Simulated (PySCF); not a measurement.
These 4 structures share the formula C7H12O2. Method: PBE0-D3(BJ)/def2-SVP geometry optimisation, gas phase (PySCF). One conformer each; no zero-point energy, no entropy. No frequencies were run at this level. Point groups hold within 0.08 Å.

Problem. Order them by energy at this level, lowest first, and give relative energies in kcal/mol.
A. `[CH3:1]/[CH:2]=[C:3](/[CH3:4])[C@H:5]([CH3:6])[C:7](=[O:8])[OH:9]` with C2–C3–C5–C6 -138°, C3–C5–C7–O8 88°, C5–C7–O9–H 176°
B. `[CH3:1][C:2](=[O:3])[CH2:4][C:5](=[O:6])[CH:7]([CH3:8])[CH3:9]` with C1–C2–C4–C5 -78°, C2–C4–C5–O6 69°, C4–C5–C7–C8 -169°
C. `[CH3:1]/[CH:2]=[C:3](\[CH3:4])[CH2:5][O:6][C:7]([CH3:8])=[O:9]` with C2–C3–C5–O6 8°, C3–C5–O6–C7 92°, C5–O6–C7–C8 -176°
D. `[CH3:1][C:2](=[O:3])[O:4][CH:5]1[CH2:6][CH2:7][CH2:8][CH2:9]1` with C1–C2–O4–C5 178°, C2–O4–C5–C6 82°, O4–C5–C6–C7 163°, C5–C6–C7–C8 -37°, C6–C7–C8–C9 18°, C7–C8–C9–C5 9°

Solution. D (0.0), A (10.1), B (13.5), C (18.1).

As drawn, the highest has a C=C bond outside aromatic rings, which the lowest lacks.

```csv
SMILES,E (Eh),E rel (kcal/mol),dipole (D),point group,"A, B, C (MHz)"
CC(=O)OC1CCCC1,-423.66098,0.0,1.77,C1,"4084, 913.0, 816.6"
C/C=C(/C)[C@H](C)C(=O)O,-423.64486,10.1,1.45,C1,"1908, 1364, 1070"
CC(=O)CC(=O)C(C)C,-423.63948,13.5,1.78,C1,"2767, 1068, 873.2"
C/C=C(\C)COC(C)=O,-423.63217,18.1,1.69,C1,"2614, 948.0, 812.6"
```

Timing: 4 timed runs behind this (PBE0-D3(BJ)/def2-SVP geometry optimisation; inputs of 21 atoms) took 2.9 to 9 min of wall time each, on one thread of Arm Neoverse V1 (where recorded). Some hosts were shared, so the times are rough.
